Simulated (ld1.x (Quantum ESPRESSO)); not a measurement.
## PBE RRKJ dataset for Rh, fully relativistic all-electron reference.

The input file (ld1.x (Quantum ESPRESSO) 7.5):

```
&input
   title='Rh', zed=45., rel=2, dft='PBE', iswitch=3,
   config='[Kr] 4d8 5s1 5p0', rel_dist='average',
   nld=5, rlderiv=4.20, eminld=-2.0, emaxld=5.0, deld=0.02
 /
 &inputp
   pseudotype=2, tm=.false., lloc=0,
   nlcc=.true., new_core_ps=.true., rcore=1.55,
   file_pseudopw='Rh.UPF', file_wfcaegen='ae.wfc', file_wfcncgen='nc.wfc', file_beta='beta', file_chi='chi'
 /
3
5P  2  1   0.00   0.00  3.85  3.85  0.0
4D  3  2   8.00   0.00  1.60  1.60  0.0
5S  1  0   1.00   0.00  2.25  2.25  0.0
 &test
   configts(1)='4d8 5s1 5p0'
 /
```

Command:

```bash
ld1.x < Rh.in > Rh.out
```

The program printed (shortened: banner, matrices, multipoles, cross overlaps and the repeated all-electron block are left out):

```
[... start of the log left out ...]
     s(5S/5S) =  1.000000  <r> =   3.3067  <r2> =   12.7186  r(max) =   2.6336
     s(5P/5P) =  1.000000  <r> =   5.1555  <r2> =   32.1502  r(max) =   3.7842
     s(5P/5P) =  1.000000  <r> =   5.3881  <r2> =   35.1254  r(max) =   3.9782

     ------------------------ End of All-electron run ------------------------

     --------------------- Generating NC pseudopotential ---------------------

      Generating local pot.: lloc=0, matching radius rcloc =   2.2500

      Computing core charge for nlcc:

       r > 1.56 : true rho core
      Core charge pseudized with two Bessel functions
      Integrated core pseudo-charge :  10.32

     Fully relativistic calculation: |psi|^2

     Wfc 5P LC norm =  0.99998722 SC norm =  0.00001273 missing  0.00000005

     Wfc 5P LC norm =  0.99998844 SC norm =  0.00000999 missing  0.00000157

     Wfc 4D LC norm =  0.99983479 SC norm =  0.00016520 missing  0.00000001

     Wfc 4D LC norm =  0.99983928 SC norm =  0.00016061 missing  0.00000010

      Wfc   5P  rcut= 3.832  Estimated cut-off energy=       11.83 Ry
      This function has    0 nodes for 0 < r <    3.832
           1        1234        1233   98.823705504441278

 %%%%%%%%%%%%%%%%%%%%%%%%%%%%%%%%%%%%%%%%%%%%%%%%%%%%%%%%%%%%%%%%%%%%%%%%%%%%%%
     Error in routine compute_chi (1):
     n is too large
 %%%%%%%%%%%%%%%%%%%%%%%%%%%%%%%%%%%%%%%%%%%%%%%%%%%%%%%%%%%%%%%%%%%%%%%%%%%%%%

     stopping ...
```

The run stopped because near the origin the numerical χ = (ε − T − V_loc)φ did not join its small-r series within 0.05 bohr.

The run took about 0.15 s on one core of a shared server CPU.
